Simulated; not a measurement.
Values are calculated unless marked as measured or tabulated.
Dy3+, configuration [Xe] 4f9.

Level of theory: Dirac Kohn-Sham, BLYP, spin-unpolarised, spherical densities, point nucleus; open shells are shared between the two j in proportion to 2j + 1 (a radial shooting solver on a logarithmic mesh with Libxc functionals).

Energy parts (Ry):
total: -24334.9635
kinetic: 26700.5780
electron-nucleus: -59861.1908
Hartree: 9354.2323
exchange-correlation: -528.5830

Orbitals (lengths in bohr, moments of r in powers of bohr):
\begin{tabular}{lrrrrr}
orbital & occ. & eigenvalue (Ry) & <1/r> & <r^2> & <r> \\ \hline
1s1/2 & 2 & -3942.537 & 74.60 & 0.0006092 & 0.02111 \\
2s1/2 & 2 & -658.1650 & 17.87 & 0.009459 & 0.08921 \\
2p1/2 & 2 & -626.0461 & 17.84 & 0.006845 & 0.07437 \\
2p3/2 & 4 & -567.2102 & 15.62 & 0.008072 & 0.08143 \\
3s1/2 & 2 & -148.3805 & 6.525 & 0.06277 & 0.2341 \\
3p1/2 & 2 & -134.3785 & 6.440 & 0.05828 & 0.2238 \\
3p3/2 & 4 & -122.1627 & 5.876 & 0.06523 & 0.2372 \\
3d3/2 & 4 & -98.10513 & 5.758 & 0.05171 & 0.2096 \\
3d5/2 & 6 & -95.43798 & 5.618 & 0.05365 & 0.2138 \\
4s1/2 & 2 & -31.26093 & 2.731 & 0.3165 & 0.5293 \\
4p1/2 & 2 & -25.73755 & 2.624 & 0.3317 & 0.5397 \\
4p3/2 & 4 & -22.99591 & 2.430 & 0.3699 & 0.5701 \\
4d3/2 & 4 & -13.90056 & 2.211 & 0.4202 & 0.6016 \\
4d5/2 & 6 & -13.40259 & 2.163 & 0.4352 & 0.6124 \\
5s1/2 & 2 & -5.73355 & 1.047 & 1.826 & 1.275 \\
5p1/2 & 2 & -4.19506 & 0.9300 & 2.278 & 1.419 \\
5p3/2 & 4 & -3.81507 & 0.8638 & 2.581 & 1.510 \\
4f5/2 & 3.85714 & -2.57198 & 1.632 & 0.8312 & 0.8004 \\
4f7/2 & 5.14286 & -2.50235 & 1.611 & 0.8581 & 0.8123 \\
\end{tabular}

The highest occupied level is 4f7/2 at -34.046 eV. For comparison, the ionisation energy in NIST's Atomic Spectra Database is 41.2 eV (semi-empirical). In exact Kohn-Sham theory the highest level is minus the ionisation energy, but local and semilocal functionals leave it too shallow, through self-interaction and a potential that decays too fast; potentials with the right tail come closer. The density falls to 0.001 e/bohr^3 at r = 3.20 bohr. Summed over all electrons, <r^2> = 34.32 bohr^2, which gives a Langevin (diamagnetic) susceptibility term of -27.2 x 10^-6 cm^3/mol.

Beside tabulated values, note that spin-unpolarised runs miss the spin-polarisation part of the exchange energy of open shells.

Cost: the calculation behind this needed 0.22 s (wall time) on one thread (processor not recorded).
